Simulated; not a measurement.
Reactions of C3H6AlFSi, SMILES `F[C]1=C([SiH3])[CH2][AlH]1`.

Program: an electronic-structure code. Geometries: PBE0-D4/def2-TZVP. ΔE: electronic, gas phase. CBS: MP2 limit from def2 TZ/QZ plus the TZ coupled-cluster correction, frozen cores. This one scheme is used for every species, atoms too. Functionals use def2-TZVPP. No spin–orbit coupling; open shells (•) take unrestricted orbitals. Spin–orbit coupling would lower the free atoms: a little for Al, C, F, Si. def2 core potentials past Kr. Bonds to Te are less sure, by a few kJ/mol each and by 10 to 20 or more in all where they break to atoms, as the def2 sets lack core-valence functions. One conformer a species, not always the lowest.

```csv
reaction,CCSD(T)/CBS(def2) (kcal/mol)
`F[C]1=C([SiH3])[CH2][AlH]1` → `F[C]1=C[CH2][AlH]1` + `[SiH2]`,?
`F[C]1=C([SiH3])[CH2][AlH]1` + H₂Te → `[SiH3][TeH]` + `F[C]1=C[CH2][AlH]1`,-12.1
`F[C]1=C([SiH3])[CH2][AlH]1` + `C=[N][AlH][SiH3]` → `C=[N][Al]([SiH3])[SiH3]` + `F[C]1=C[CH2][AlH]1`,-0.6
`F[C]1=C([SiH3])[CH2][AlH]1` + `CCS` → `CCS[SiH3]` + `F[C]1=C[CH2][AlH]1`,?
`F[C]1=C([SiH3])[CH2][AlH]1` → `FC[C]1=[C]([SiH3])[AlH]1`,15.0
`F[C]1=C([SiH3])[CH2][AlH]1` + H₂ → `F[C]1=C[CH2][AlH]1` + SiH₄,-2.5
`F[C]1=C([SiH3])[CH2][AlH]1` + `NBO` → `OBN[SiH3]` + `F[C]1=C[CH2][AlH]1`,?
`F[C]1=C([SiH3])[CH2][AlH]1` + `[OH][Al]([SH])[SH]` → `[SiH3][O][Al]([SH])[SH]` + `F[C]1=C[CH2][AlH]1`,-24.0
`F[C]1=C([SiH3])[CH2][AlH]1` + `OBCl` → `[SiH3]OBCl` + `F[C]1=C[CH2][AlH]1`,-17.9
`F[C]1=C([SiH3])[CH2][AlH]1` → Al• + 3 C• + F• + 6 H• + Si•,1045.5
```

(1) Fill in the missing values. (An estimate is asked.)

Largest T1 diagnostic: 0.018, for Al•.

## Answers

(1) The program gave: `F[C]1=C([SiH3])[CH2][AlH]1` → `F[C]1=C[CH2][AlH]1` + `[SiH2]`: +58.7 kcal/mol; `F[C]1=C([SiH3])[CH2][AlH]1` + `CCS` → `CCS[SiH3]` + `F[C]1=C[CH2][AlH]1`: -10.8 kcal/mol; `F[C]1=C([SiH3])[CH2][AlH]1` + `NBO` → `OBN[SiH3]` + `F[C]1=C[CH2][AlH]1`: -8.7 kcal/mol.

Wall times of runs on species here (2 to 13 atoms): PBE0-D4/def2-TZVPP single point (18 runs), 0.05 to 7.5 s each on 2 to 4 threads; CCSD(T)/def2-TZVPP single point (18 runs), 0.1 s to 4.5 min each on 2 to 4 threads, plus one NVIDIA H100 GPU for 2 of the runs; PBE0-D4/def2-TZVP relaxation (18 runs), 0.15 s to 7.6 min each on 2 to 4 threads; PBE0-D4/def2-TZVP vibrational analysis (16 runs), 0.15 s to 6.6 min each on 2 to 4 threads. They ran on various Arm Neoverse and Intel Xeon processors (where recorded). Some hosts and some GPUs were shared with other jobs. The program was a development build.
